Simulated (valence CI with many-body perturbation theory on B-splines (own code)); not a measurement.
## Which ion has this spectrum?

A relativistic CI+MBPT calculation for an atom or ion with 7 electrons gives these levels (× 10³ cm⁻¹):

| J | Parity | E | g |
| --- | --- | --- | --- |
| 3/2 | odd | 0.00 | 1.24 |
| 3/2 | odd | 110182 | 1.39 |
| 5/2 | odd | 110246 | 1.09 |
| 1/2 | odd | 111248 | 0.51 |
| 5/2 | even | 114754 | 1.37 |
| 1/2 | even | 116498 | 1.86 |
| 3/2 | even | 116537 | 1.12 |
| 1/2 | even | 161368 | 1.94 |
| 1/2 | odd | 162781 | 0.60 |
| 3/2 | odd | 195290 | 1.29 |
| 3/2 | even | 196496 | 0.76 |
| 5/2 | even | 202668 | 1.16 |
| 3/2 | odd | 222301 | 1.24 |
| 3/2 | even | 225800 | 1.55 |

The energies are calculated, and their last digits are not significant.

Q: Which is it?
A. Lv109+
B. Fl107+
C. Og111+
D. Nh106+

A: A. Lv109+, ground level (2s^2 2p1/2^2 2p3/2) J=3/2.

Timing: the calculation behind this took 2.6 min of wall time on one thread of AMD EPYC 7R43 (Zen 3). The host was shared with other jobs.
